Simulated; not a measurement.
Og I, 118 electrons, occupied as [Rn] 5f14 6d10 7s2 7p6 (a chosen configuration; the ground configuration is not known).

All-electron calculation, scalar-relativistic Kohn-Sham, SCAN, spin-polarised, spherical densities, finite nucleus; meta-GGA in the generalised Kohn-Sham scheme; Fermi nuclear charge, rms radius 6.14 fm (estimated from 0.836 A^(1/3) + 0.57 fm). Program: a radial shooting solver on a logarithmic mesh with Libxc functionals.

Energy parts (hartree):
total: -54165.3912
kinetic: 75595.5281
electron-nucleus: -147834.8146
Hartree: 18830.3180
exchange-correlation: -756.4228

Orbitals (lengths in bohr, moments of r in powers of bohr):
orbital	occ.	eigenvalue (hartree)	<r>
1s	2	-8191.421	0.008799
2s	2	-1717.040	0.03705
2p	6	-1234.721	0.03875
3s	2	-467.4449	0.09755
3p	6	-339.5567	0.1092
3d	10	-270.4854	0.1015
4s	2	-138.0870	0.2081
4p	6	-96.79949	0.2383
4d	10	-70.48700	0.2468
4f	14	-47.23417	0.2331
5s	2	-38.23100	0.4076
5p	6	-24.35641	0.4775
5d	10	-14.53468	0.5342
6s	2	-8.11452	0.8054
5f	14	-5.72055	0.6106
6p	6	-4.12541	1.002
6d	10	-1.33834	1.299
7s	2	-1.02070	1.812
7p	6	-0.27355	2.683

The highest occupied level is 7p at -7.444 eV. The electron density at the nucleus is 7.181e+07 e/bohr^3 (large components only). Summed over all electrons, <r^2> = 97.15 bohr^2, which gives a Langevin (diamagnetic) susceptibility term of -76.9 x 10^-6 cm^3/mol. The density falls to 0.001 e/bohr^3 at r = 4.76 bohr.

Timing: the calculation behind this took 0.51 s of wall time on one thread (processor not recorded).
